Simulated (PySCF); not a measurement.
Isomers of C4H11F3OSi2, one GFN2-xTB conformer each. Single-point energies are computed at PBE0/pcSseg-1 (PySCF, gas phase, no added dispersion term), electronic only.

| SMILES | GFN2-xTB relative energy (kcal/mol) |
| --- | --- |
| CO[Si@@H]([C@@H](C)[SiH3])C(F)(F)F | 37.2 |
| COCC([SiH3])([SiH3])C(F)(F)F | 52.6 |
| FC(F)(F)CC[SiH2]OC[SiH3] | 24.3 |
| C[Si](C)(C)O[SiH2]C(F)(F)F | 0.0 |
| CC[C@H](O[SiH2][SiH3])C(F)(F)F | 23.3 |

Conformers: `[CH3:1][O:2][Si@@H:3]([C@@H:4]([CH3:5])[SiH3:6])[C:7]([F:8])([F:9])[F:10]` with C1–O2–Si3–C4 -166°, O2–Si3–C4–C5 -79°; `[CH3:1][O:2][CH2:3][C:4]([SiH3:5])([SiH3:6])[C:7]([F:8])([F:9])[F:10]` with C1–O2–C3–C4 173°, O2–C3–C4–Si5 -26°; `[F:1][C:2]([F:3])([F:4])[CH2:5][CH2:6][SiH2:7][O:8][CH2:9][SiH3:10]` with C2–C5–C6–Si7 -59°, C5–C6–Si7–O8 -160°, C6–Si7–O8–C9 -178°, Si7–O8–C9–Si10 170°; `[CH3:1][Si:2]([CH3:3])([CH3:4])[O:5][SiH2:6][C:7]([F:8])([F:9])[F:10]` with Si2–O5–Si6–C7 3°; `[CH3:1][CH2:2][C@H:3]([O:4][SiH2:5][SiH3:6])[C:7]([F:8])([F:9])[F:10]` with C1–C2–C3–O4 -64°, C2–C3–O4–Si5 158°, C3–O4–Si5–Si6 -165°.

What does PBE0/pcSseg-1 give for the same structures?

```tsv
SMILES	PBE0/pcSseg-1 E (Eh)	PBE0/pcSseg-1 (kcal/mol)	GFN2-xTB (kcal/mol)	point group
C[Si](C)(C)O[SiH2]C(F)(F)F	-1112.04558	0.0	0.0	Cs
CO[Si@@H]([C@@H](C)[SiH3])C(F)(F)F	-1111.95331	57.9	37.2	C1
CC[C@H](O[SiH2][SiH3])C(F)(F)F	-1111.95143	59.1	23.3	C1
FC(F)(F)CC[SiH2]OC[SiH3]	-1111.95072	59.5	24.3	C1
COCC([SiH3])([SiH3])C(F)(F)F	-1111.89886	92.1	52.6	C1
```

Both levels put the same isomer lowest; measured from each level's own lowest isomer, the values differ by up to 39.5 kcal/mol (COCC([SiH3])([SiH3])C(F)(F)F: 52.6 against 92.1). As drawn, the lowest has an Si–O bond, which the highest lacks. Neighbours under 2.5 kcal/mol apart (CO[Si@@H]([C@@H](C)[SiH3])C(F)(F)F and CC[C@H](O[SiH2][SiH3])C(F)(F)F; CC[C@H](O[SiH2][SiH3])C(F)(F)F and FC(F)(F)CC[SiH2]OC[SiH3]) can change places with a better method, another conformer or zero-point energy.

Which frontier levels, dipoles and rotational constants go with these structures?

```
                            SMILES  HOMO (eV, PBE0/pcSseg-1)  LUMO (eV)  dipole (D)       A, B, C (MHz)
        C[Si](C)(C)O[SiH2]C(F)(F)F                     -8.38       0.23        2.57  1619, 547.0, 519.8
CO[Si@@H]([C@@H](C)[SiH3])C(F)(F)F                     -8.43       0.38        2.38  1165, 695.5, 600.1
    CC[C@H](O[SiH2][SiH3])C(F)(F)F                     -8.41      -0.41        1.92  1345, 573.6, 460.4
          FC(F)(F)CC[SiH2]OC[SiH3]                     -8.14       0.49        1.98  3128, 311.1, 303.9
      COCC([SiH3])([SiH3])C(F)(F)F                     -8.05       0.44        3.48  1167, 787.2, 712.7
```

Run times: 5 timed runs behind this (PBE0/pcSseg-1 NMR shielding; inputs of 21 atoms) took 58 s to 2.5 min of wall time each (median 86 s), on one thread of various AMD EPYC and Arm Neoverse processors. The hosts were shared with other jobs.
